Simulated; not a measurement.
Reactions of FGeHS (`[F][Ge][SH]`).

Isolated molecules relaxed with PBE0-D4/def2-TZVP; ΔE leaves out vibrations. CBS: MP2 limit from def2 TZ/QZ plus the TZ coupled-cluster correction, frozen cores. This one scheme is used for every species. For Br, Ge outer-core shells are correlated without core-valence functions, which leaves a few kJ/mol of doubt a bond. Scalar relativity is left out up to krypton. One conformer a species, not always the lowest.

(1) Order these by ΔE at CCSD(T)/CBS, lowest first. (Best estimate.)
A. `[F][Ge][SH]` + H₂O → `[OH][Ge][SH]` + H–F
B. `[F][Ge][SH]` + H–F → `[F][Ge][F]` + H₂S
C. `[F][Ge][SH]` + H₂ → `[SH][GeH]` + H–F
D. `[F][Ge][SH]` + HBr → `[F][Ge][Br]` + H₂S
E. `[F][Ge][SH]` + tert-butanol → `CC(C)(C)[O][Ge][F]` + H₂S

Largest T1 diagnostic: 0.015, for `[F][Ge][F]`.

Answers

(1) D (-33.9 kJ/mol), B (-23.5 kJ/mol), E (-6.1 kJ/mol), A (+24.9 kJ/mol), C (+95.5 kJ/mol).

Wall times of runs on species here: PBE0-D4/def2-TZVP relaxation (12 runs), 0.15 to 36 s each. They ran on 2 to 4 threads of AMD EPYC 7R13 or Arm Neoverse V1 (where recorded), plus one NVIDIA H100 GPU for one of the runs. Some shared hosts and GPUs; development build.
